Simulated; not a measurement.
Reactions of ClH₇OSi₃ (`O[Si]([SiH3])([SiH3])Cl`).

Isolated molecules relaxed with PBE0-D4/def2-TZVP; ΔE leaves out vibrations. CCSD(T)/CBS is the MP2 limit (def2-TZVPP, def2-QZVPP) plus CCSD(T) − MP2 in def2-TZVPP, frozen cores. This one scheme is used for every species. def2 core potentials past Kr. For Ga, Ge, Sn outer-core shells are correlated without core-valence functions, which leaves a few kJ/mol of doubt a bond. Scalar relativity is left out up to krypton. Each species was taken in one conformer, which may not be the lowest. Close contacts that the SMILES don't draw, and that count in the energies: Cl···B 2.33 Å in `B[Si](O)([SiH3])Cl`.

| reaction | CCSD/CBS(def2) (kJ/mol) | CCSD(T)/CBS(def2) (kJ/mol) |
| --- | --- | --- |
| `O[Si]([SiH3])([SiH3])Cl` + `COC(O)Cl` → `CO[Si](O)([SiH3])Cl` + `OC([SiH3])Cl` | -137 | -135 |
| `O[Si]([SiH3])([SiH3])Cl` + `C[NH][SnH3]` → `[SiH3][NH][SnH3]` + `C[Si](O)([SiH3])Cl` | -159 | -157 |
| `O[Si]([SiH3])([SiH3])Cl` + `[CH3][GaH][SH]` → `[SiH3][GaH][SH]` + `C[Si](O)([SiH3])Cl` | -39 | -38 |
| `O[Si]([SiH3])([SiH3])Cl` + `CN[SiH2]O` → `CN([SiH3])[SiH2]O` + `O[SiH]([SiH3])Cl` | -55 | -54 |
| `O[Si]([SiH3])([SiH3])Cl` + `BC(C)C` → `B[Si](O)([SiH3])Cl` + `CC(C)[SiH3]` | 43 | 37 |
| `O[Si]([SiH3])([SiH3])Cl` + `NC(O)=S` → `OC(=S)N[SiH3]` + `O[SiH]([SiH3])Cl` | -58 | -57 |
| `O[Si]([SiH3])([SiH3])Cl` + `OP[SiH3]` → `OP([SiH3])[SiH3]` + `O[SiH]([SiH3])Cl` | -20 | -20 |
| `O[Si]([SiH3])([SiH3])Cl` + `C=C[Si](N)(O)Cl` → `C=C[Si](O)([SiH3])[SiH3]` + `N[Si](O)(Cl)Cl` | 9 | 8 |
| `O[Si]([SiH3])([SiH3])Cl` + `[SH][Ge]([SH])([SH])[SH]` → `O[Si]([SiH3])([SiH3])S` + `[SH][Ge]([SH])([SH])[Cl]` | 16 | 15 |
| `O[Si]([SiH3])([SiH3])Cl` + `BS` → `BS[SiH3]` + `O[SiH]([SiH3])Cl` | -52 | -50 |

Largest T1 diagnostic: 0.016, for `NC(O)=S`.

Wall-clock times of runs on species here (5 to 16 atoms): PBE0-D4/def2-TZVPP single point (27 runs), 0.55 to 20 s each on 2 to 4 threads, plus one NVIDIA H100 GPU for 5 of the runs; PBE0-D4/def2-TZVP vibrational analysis (19 runs), 8 s to 6.2 min each on 2 to 4 threads, plus one NVIDIA H100 GPU for 3 of the runs. They ran on various AMD EPYC, Arm Neoverse and Intel Xeon processors (where recorded). Some hosts and some GPUs were shared, so the times are rough. The program was a development build.
